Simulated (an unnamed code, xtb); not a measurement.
One start, two levels: HI2Si (intended: SMILES I[SiH]I), all coordinates scaled by 1.25.

```xyz
4

I      1.2230    -2.1642     1.3079
Si    -0.1739     0.4919     0.5440
I      0.8875     1.5705    -2.1589
H     -1.9366     0.1017     0.3071
```
Charge 0, spin multiplicity 2.

With GFN2-xTB as run in xtb the first stationary point (minimum) lies 216.7 kJ/mol below the start; the intended bonds are there; point group Cs.

Question: What does PBE0/def2-TZVP with def2 ECPs, unrestricted in the unnamed code give from the same start?

Answer: The same connectivity: the first stationary point (minimum) lies 274.2 kJ/mol below the start; the intended bonds are there; point group Cs.
Bond lengths (Å): I1–Si2 2.435, Si2–I3 2.435, Si2–H4 1.491; angles (°): I1–Si2–I3 113.0, I1–Si2–H4 107.5, I3–Si2–H4 107.5. Spin–orbit coupling is left out, which matters for heavy atoms.
GFN2-xTB: This xTB method has no spin polarisation; the multiplicity only sets the occupations.
PBE0: <S²> = 0.75. Bonds are judged by distance (1.2 times the sum of covalent radii, 1.32 for bridging hydrogen, 1.5 where pieces are held stiffly; atoms across a flat four-ring of two O, N, S or halogen bridges, and doubly bridged s-block atoms, are not joined).
